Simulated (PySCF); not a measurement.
## What builds the third ionisation energy along the 6p block

Calculated with PySCF 2.14 from differences of total energies of unrestricted determinants, without spin-orbit coupling. Each column adds one step, in eV (sums use unrounded values): valence MP2, valence CCSD, valence triples, then the next inner shell at CCSD(T) (Pb 5s 5p 5d, Bi 5s 5p 5d, Po 5s 5p 5d, At 5s 5p 5d, Rn 5s 5p 5d). References (NIST) marked * lie between the lowest fine-structure levels; the others compare directly ((s) semi-empirical, (t) theoretical).

```json
{"element": "Pb [Xe] 4f14 5d10 6s2 → [Xe] 4f14 5d10 6s1 (x2c-TZVPPall with one added diffuse shell each of s, p, d, f type, spin-free X2C)", "UHF": "29.834", "+ MP2": "0.553", "+ CCSD": "0.185", "+ (T)": "0.000", "+ inner shell": "1.098", "sum": "31.671", "reference": "31.937"}
{"element": "Bi [Xe] 4f14 5d10 6s2 6p1 → [Xe] 4f14 5d10 6s2 (x2c-TZVPPall with one added diffuse shell each of s, p, d, f type, spin-free X2C)", "UHF": "23.099", "+ MP2": "0.188", "+ CCSD": "0.051", "+ (T)": "0.010", "+ inner shell": "0.155", "sum": "23.503", "reference": "25.571 *"}
{"element": "At [Xe] 4f14 5d10 6s2 6p3 → [Xe] 4f14 5d10 6s2 6p2 (x2c-TZVPPall with one added diffuse shell each of s, p, d, f type, spin-free X2C)", "UHF": "28.267", "+ MP2": "0.356", "+ CCSD": "0.010", "+ (T)": "0.017", "+ inner shell": "0.106", "sum": "28.755", "reference": "26.58 ± 0.05 (s) *"}
{"element": "Rn [Xe] 4f14 5d10 6s2 6p4 → [Xe] 4f14 5d10 6s2 6p3 (x2c-TZVPPall with one added diffuse shell each of s, p, d, f type, spin-free X2C)", "UHF": "27.549", "+ MP2": "0.615", "+ CCSD": "0.132", "+ (T)": "0.020", "+ inner shell": "0.110", "sum": "28.427", "reference": "29.4 ± 1 (s) *"}
```

Q: Estimate the missing row, Po [Xe] 4f14 5d10 6s2 6p2 → [Xe] 4f14 5d10 6s2 6p1 (x2c-TZVPPall with one added diffuse shell each of s, p, d, f type, spin-free X2C).

A: The calculation gives UHF 25.655; + MP2 0.270; + CCSD 0.036; + (T) 0.013; + inner shell 0.127; sum 26.101. The reference value is 27.3 ± 0.7 (s) *.

What remains against the references is mostly basis incompleteness and, for starred values, spin-orbit coupling.

These are valence bases, so the inner-shell step is incomplete.
